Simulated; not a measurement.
Consider the redistribution: `S[Si@@H]1O[C@H]1Br` + `CC(C)[SiH3]` → `BrC1O[SiH2]1` + `CC(C)([SiH3])S`.

Computed with an electronic-structure code on PBE0-D4/def2-TZVP structures; ΔE is electronic, products minus reactants. CCSD(T)/CBS adds triple-zeta CCSD(T) − MP2 to the extrapolated MP2 energy (def2 sets, frozen cores). Functionals use def2-TZVPP. For Br outer-core shells are correlated without core-valence functions, which leaves a few kJ/mol of doubt a bond. Scalar relativity is left out up to krypton. One conformer a species, not always the lowest.

`S[Si@@H]1O[C@H]1Br`:

```xyz
8

S     0.038    2.306   -0.457
Si    0.145    0.359    0.335
O     1.174   -0.690   -0.446
C    -0.189   -1.141   -0.606
Br   -0.575   -2.823    0.259
H    -0.212    2.846    0.748
H     0.122    0.353    1.809
H    -0.504   -1.211   -1.642
```

`CC(C)[SiH3]`:

Z-matrix (Å, degrees):
```
C
C 1 1.526
H 1 1.093 2 112.1
H 1 1.095 2 110.9 3 120.4
H 1 1.095 2 111.1 3 -120.4
C 2 1.526 1 111.4 3 -177.7
Si 2 1.884 1 111.1 3 57.8
H 2 1.098 1 108.5 3 -58.4
H 6 1.093 2 112.1 1 177.6
H 6 1.094 2 111.1 1 -61.9
H 6 1.095 2 110.9 1 57.3
H 7 1.489 2 110.8 1 -178.1
H 7 1.490 2 109.9 1 62.2
H 7 1.489 2 110.8 1 -57.5
```

`BrC1O[SiH2]1`:

```xyz
7

Br   -2.132    1.109   -0.322
C    -0.249    0.828    0.017
O     0.036    0.098    1.212
Si    0.492   -0.814   -0.120
H     0.256    1.786   -0.050
H    -0.348   -1.980   -0.451
H     1.944   -1.028   -0.286
```

`CC(C)([SiH3])S`:

Cartesian coordinates in Å:
```
C -1.463 0.131 -0.208
C 0.038 -0.135 -0.221
C 0.817 1.157 -0.444
Si 0.559 -0.912 1.433
S 0.465 -1.374 -1.486
H -1.727 0.836 0.588
H -1.779 0.572 -1.159
H -2.035 -0.788 -0.060
H 1.894 0.981 -0.467
H 0.532 1.612 -1.399
H 0.599 1.884 0.346
H 0.238 0.063 2.510
H 2.019 -1.187 1.441
H -0.190 -2.172 1.674
H 0.031 -0.669 -2.549
```

```tsv
level	ΔE (kJ/mol)	difference from CCSD(T)/CBS
PBE0-D4	115.7	5.6
ωB97M-V	111.7	1.6
B2PLYP	116.0	5.9
PBE	118.2	8.1
r2SCAN	118.8	8.7
PBE0	119.6	9.5
MP2/def2-TZVPP	108.4	-1.7
HF/def2-QZVPP	122.6	12.5
HF/CBS(def2)	122.5	12.4
CCSD/CBS(def2)	112.6	2.5
CCSD(T)/CBS	110.1	0
```

Largest T1 diagnostic among the species: 0.012.

The D4 term adds −7.7 kJ/mol with B3LYP and −4.0 kJ/mol with PBE0; it sums over pairs of atoms, weighted by their polarisabilities, and B3LYP, whose exchange is more repulsive, gets the larger term. In def2-TZVPP, CCSD(T) changes the Hartree–Fock value by −12.9 kJ/mol (the triples alone add −2.6 kJ/mol) and MP2 changes it by −14.4 kJ/mol.

CCSD(T)/CBS has its own doubt, a few kJ/mol and more with outer-core shells, so smaller differences from it don't rank the levels.

B3LYP here is the variant with VWN-RPA as its local correlation; programs differ in this.

Wall times of runs on species here (7 to 15 atoms): PBE0-D4/def2-TZVPP single point (4 runs), 2.1 to 4.2 s each on 2 to 4 threads, plus one NVIDIA H100 GPU for one of the runs; B97M-V/def2-TZVPP single point (3 runs), 4.2 to 9.5 s each on 2 to 4 threads; wB97M-V/def2-TZVPP single point (4 runs), 4.2 to 13 s each on 2 to 4 threads, plus one NVIDIA H100 GPU for one of the runs; PBE0-D4/def2-TZVP relaxation (4 runs), 15 to 37 s each on 2 to 4 threads, plus one NVIDIA H100 GPU for one of the runs; CCSD(T)/def2-TZVPP single point (4 runs), 5.5 s to 1.7 min each on 2 to 4 threads, plus one NVIDIA H100 GPU for one of the runs; PBE0-D4/def2-TZVP vibrational analysis (3 runs), 81 s to 2.5 min each on 2 to 4 threads. They ran on various AMD EPYC, Arm Neoverse and Intel Xeon processors. The hosts and some GPUs were shared with other jobs. The program was a development build.
